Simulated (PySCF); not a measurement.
Work out the structure from these simulated measurements.

Elements present: C, H and N. Monoisotopic mass: 91.0422 u.

- 13C NMR: chemical shifts (computed TMS as zero) by class: 132.2 (1 C), 130.9 (1 C), 124.4 (1 C), 105.4 (1 C), 83.3 (1 C), 22.0 (1 C) ppm [GIAO PBE0/pcSseg-1]
- Rotational structure: rotational constants A, B, C: 7.724, 1.489, 1.258 GHz [GFN2-xTB]
- Dipole: 4.01 D [PBE0/pcSseg-1]
- NMR, other nuclei: isotropic shieldings of nuclei other than C and H, by class: -59 (1 N) ppm [GIAO PBE0/pcSseg-1]
- 1H NMR: chemical shifts (computed TMS as zero) by class: 6.34 (1 H), 3.71 (1 H), 2.30 (3 H) ppm [GIAO PBE0/pcSseg-1]
- Couplings: largest of the computed one-bond spin–spin couplings (means over like bonds): 13C–1H +269.1, 13C–13C +200.9, 13C–1H +174.6, 13C–1H +137.2 (×3), 13C–13C +100.3, 13C–13C +91.1, 13C–13C +83.8, 13C–13C +46.4 Hz [B3LYP/pcJ-1, spin–dipole term left out]

Gas-phase values; electronic properties from PySCF, density fitting. Levels stand in brackets. Isolated species at its GFN2-xTB geometry, gas phase. NMR values are class means; diastereotopic atoms form classes of their own.

**Question.** Which formula fits the mass and the elements?

**Answer.** C6H5N (calculated 91.0422). No other formula that holds each of these elements comes within 0.0003 u with a fitting electron parity and a possible valence count.

**Question.** Give a SMILES that accounts for the data.

**Answer.** Numbering: `[CH:1]#[C:2]/[CH:3]=[C:4](\[CH3:5])[C:6]#[N:7]`. Its formula, C6H5N, gives 5 degrees of unsaturation: 0 rings and 5 π bonds in the structure found. 6 carbons fall into 6 classes; from least to most shielded: fully substituted alkene carbon [C4] (132.2 ppm), alkene CH carbon [C3] (130.9 ppm), nitrile carbon [C6] (124.4 ppm), terminal alkyne carbon [C1] (105.4 ppm), alkyne carbon [C2] (83.3 ppm), allylic carbon [C5] (22.0 ppm). Hydrogen classes from least to most shielded: 1 H on an alkene CH carbon, C3 (6.34 ppm), 1 H on a terminal alkyne carbon, C1 (3.71 ppm), 3 H on an allylic carbon, C5 (2.30 ppm, a mean of values up to 0.9 ppm apart in this geometry). The other shieldings belong to: -59 ppm, nitrile nitrogen [N7]. The couplings run between: +269.1 Hz, terminal alkyne carbon [C1] and its hydrogen; +200.9 Hz, terminal alkyne carbon [C1] and alkyne carbon [C2]; +174.6 Hz, alkene CH carbon [C3] and its hydrogen; +137.2 Hz, allylic carbon [C5] and its hydrogen (with 2 like pairs); +100.3 Hz, alkyne carbon [C2] and alkene CH carbon [C3]; +91.1 Hz, fully substituted alkene carbon [C4] and nitrile carbon [C6]; +83.8 Hz, alkene CH carbon [C3] and fully substituted alkene carbon [C4]; +46.4 Hz, fully substituted alkene carbon [C4] and allylic carbon [C5]. The optimised geometry has point group Cs and is an asymmetric top. Structure: `C#C/C=C(\C)C#N`. Computed isomers that give other values at the same levels: `[H]/N=C1/C=C(C#C)C1` (13C chemical shifts (computed TMS as zero) by class: 170.9 (1 C), 154.1 (1 C), 148.9 (1 C), 109.8 (1 C), 81.6 (1 C), 49.6 (1 C) ppm); `CC#C/C=C/C#N` (rotational constant A: 32.721 GHz; this holds for the one conformer computed); `C/C=C/C#CC#N` (13C chemical shifts (computed TMS as zero) by class: 163.9 (1 C), 113.2 (1 C), 111.8 (1 C), 84.3 (1 C), 73.8 (1 C), 24.0 (1 C) ppm). The assignments are read from this structure; whether some other isomer fits the data as well wasn't checked.

Timing: 5 timed runs behind this (inputs of 12 atoms) took 11 to 31 s of wall time each (median 24 s), on one thread of Arm Neoverse N1 or Intel Xeon at 2.5 GHz (where recorded). Among them: PBE0/pcSseg-1 NMR shielding (3 runs), 11 to 30 s each; B3LYP/pcJ-1 indirect spin-spin coupling, 31 s. Each time covers all that its run computed. Some hosts were shared with other jobs.
